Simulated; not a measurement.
Values are calculated unless marked as measured or tabulated.
All-electron atom: Rn3+ in [Hg] 6p3.

Level of theory: Dirac Kohn-Sham, PBEsol, spin-unpolarised, spherical densities, finite nucleus; open shells fill j = l - 1/2 first; Fermi nuclear charge, rms radius 5.6915 fm (a radial shooting solver on a logarithmic mesh with Libxc functionals).

Energy parts (hartree):
part                       energy
total                 -23603.7717
kinetic                27957.9979
electron-nucleus      -60044.1487
Hartree                 8899.5201
exchange-correlation    -417.1410

Orbitals (lengths in bohr, moments of r in powers of bohr; <r^-3> diverges for s and p1/2; r(max) is where P^2 peaks):
orbital,occ.,eigenvalue (hartree),<1/r>,r(max),<r^-3>,<r^4>
1s1/2,2,-3614.425,109.1,0.009129,-,2.790e-07
2s1/2,2,-658.5318,27.23,0.05367,-,0.00003912
2p1/2,2,-634.0529,27.20,0.03890,-,0.00002276
2p3/2,4,-533.0293,21.08,0.04708,27690,0.00003893
3s1/2,2,-162.3239,9.964,0.1511,-,0.001402
3p1/2,2,-151.1264,9.880,0.1404,-,0.001202
3p3/2,4,-128.2802,8.272,0.1568,6671,0.001781
3d3/2,4,-109.9473,8.175,0.1212,1178,0.001150
3d5/2,6,-105.1619,7.829,0.1257,940.3,0.001291
4s1/2,2,-39.53097,4.252,0.3381,-,0.02972
4p1/2,2,-34.58078,4.145,0.3348,-,0.03084
4p3/2,4,-28.83434,3.589,0.3675,1689,0.04459
4d3/2,4,-20.78459,3.400,0.3570,274.7,0.04931
4d5/2,6,-19.71367,3.279,0.3667,213.8,0.05485
4f5/2,6,-9.20221,2.975,0.3185,49.67,0.07009
4f7/2,8,-8.94335,2.929,0.3229,46.85,0.07404
5s1/2,2,-8.49315,1.823,0.7207,-,0.6232
5p1/2,2,-6.69459,1.707,0.7486,-,0.7940
5p3/2,4,-5.48858,1.503,0.8226,351.2,1.181
5d3/2,4,-2.90221,1.254,0.9201,42.98,2.518
5d5/2,6,-2.73808,1.209,0.9470,32.85,2.863
6s1/2,2,-1.84864,0.7333,1.621,-,17.94
6p1/2,2,-1.38561,0.6409,1.806,-,30.15
6p3/2,1,-1.20868,0.5719,2.004,51.27,44.63

The highest occupied level is 6p3/2 at -32.890 eV. For comparison, the ionisation energy in NIST's Atomic Spectra Database is 37 eV (theoretical). In exact Kohn-Sham theory the highest level is minus the ionisation energy, but local and semilocal functionals leave it too shallow, through self-interaction and a potential that decays too fast; potentials with the right tail come closer. The density falls to 0.001 e/bohr^3 at r = 3.72 bohr.

Beside tabulated values, note that spin-unpolarised runs miss the spin-polarisation part of the exchange energy of open shells.

Time and hardware: the run behind this took 0.18 s of wall time on one thread (processor not recorded).
